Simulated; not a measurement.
Program: an electronic-structure code.

input.yaml

```yaml
crystal:
  periodic: [false, false, false]
  atoms:
    - { symbol: "N", position_ang: [-0.222819, 1.218521, 0.168379] }
    - { symbol: B, position_ang: [0.571217, 0.155611, -0.226592] }
    - { symbol: C, position_ang: [-0.107742, -1.293176, -0.033922] }
    - { symbol: O, position_ang: [-1.24524, -1.403501, 0.405798] }
    - { symbol: H, position_ang: [0.0361, 2.193677, 0.120053] }
    - { symbol: H, position_ang: [-1.150194, 1.034061, 0.539047] }
    - { symbol: H, position_ang: [1.668159, 0.317495, -0.672962] }
    - { symbol: H, position_ang: [0.450507, -2.222698, -0.299799] }
basis:
  gaussian: { orbitals: "6-31G*" }
hamiltonian:
  xc: b3lyp
neb:
  order_check: false
  images: 5
  f_tol: 0.2
  max_iterations: 8
  initial_path: idpp
  final_atoms:
    - { symbol: H, position_ang: [-1.17292337, -1.35832257, 0.38219845] }
    - { symbol: H, position_ang: [1.62707434, 0.28326943, -0.65824612] }
    - { symbol: H, position_ang: [-1.16344558, 1.16120936, 0.55417842] }
    - { symbol: H, position_ang: [0.09476489, 2.19581487, 0.09842647] }
    - { symbol: O, position_ang: [0.43829809, -2.35385445, -0.3055048] }
    - { symbol: C, position_ang: [-0.1255539, -1.3084084, -0.02947266] }
    - { symbol: B, position_ang: [0.53013945, 0.1399204, -0.21243594] }
    - { symbol: "N", position_ang: [-0.22836592, 1.24036135, 0.17085818] }
```

Run as:

```bash
$ dft run input.yaml --threads 1 --pin off --max-ram 2048MiB --backend cpu --events-out ev --progress --plain --runs-dir out
```

Problem. What does the program answer?

Solution. The program refused the input.

```
Error: 8 input errors — fix all and re-run
  1. invalid value for `neb.final_atoms`: atom 0 is H but atom 0 of crystal.atoms is N — the final endpoint must list the same atoms in the same order
  2. invalid value for `neb.final_atoms`: atom 1 is H but atom 1 of crystal.atoms is B — the final endpoint must list the same atoms in the same order
  3. invalid value for `neb.final_atoms`: atom 2 is H but atom 2 of crystal.atoms is C — the final endpoint must list the same atoms in the same order
  4. invalid value for `neb.final_atoms`: atom 3 is H but atom 3 of crystal.atoms is O — the final endpoint must list the same atoms in the same order
  5. invalid value for `neb.final_atoms`: atom 4 is O but atom 4 of crystal.atoms is H — the final endpoint must list the same atoms in the same order
  6. invalid value for `neb.final_atoms`: atom 5 is C but atom 5 of crystal.atoms is H — the final endpoint must list the same atoms in the same order
  7. invalid value for `neb.final_atoms`: atom 6 is B but atom 6 of crystal.atoms is H — the final endpoint must list the same atoms in the same order
  8. invalid value for `neb.final_atoms`: atom 7 is N but atom 7 of crystal.atoms is H — the final endpoint must list the same atoms in the same order
```

Timing: the B3LYP/6-31G* path search behind this (8 atoms in its input) lasted 0.03 s of wall time on one thread of Arm Neoverse V1. The host was shared, and the program was a development build.
